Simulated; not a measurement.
Rn4+, 82 electrons, occupied as [Hg] 6p2. All-electron calculation, Dirac Kohn-Sham, PBE, spin-unpolarised, spherical densities, finite nucleus; open shells are shared between the two j in proportion to 2j + 1; Fermi nuclear charge, rms radius 5.6915 fm. Program: a radial shooting solver on a logarithmic mesh with Libxc functionals.

Unscreened Slater integrals over Kohn-Sham orbitals (cm^-1). Large and small components are both included.

\begin{tabular}{lr}
integral & value \\ \hline
F0(6p3/2,6p3/2) & 92041 \\
F2(6p3/2,6p3/2) & 50862 \\
F0(6p3/2,6p1/2) & 96094 \\
G2(6p3/2,6p1/2) & 51138 \\
F0(6p3/2,6s1/2) & 100350 \\
G1(6p3/2,6s1/2) & 61303 \\
F0(6p3/2,5d5/2) & 111500 \\
F2(6p3/2,5d5/2) & 37780 \\
G1(6p3/2,5d5/2) & 12438 \\
G3(6p3/2,5d5/2) & 11581 \\
F0(6p1/2,6p1/2) & 101060 \\
F0(6p1/2,6s1/2) & 106380 \\
G1(6p1/2,6s1/2) & 72898 \\
F0(6p1/2,5d5/2) & 120720 \\
G3(6p1/2,5d5/2) & 16564 \\
F0(6s1/2,6s1/2) & 113020 \\
F0(6s1/2,5d5/2) & 132080 \\
G2(6s1/2,5d5/2) & 26585 \\
F0(5d5/2,5d5/2) & 182970 \\
F2(5d5/2,5d5/2) & 96837 \\
F4(5d5/2,5d5/2) & 65435 \\
\end{tabular}

The calculation behind this took 0.22 s of wall time on one thread (processor not recorded).
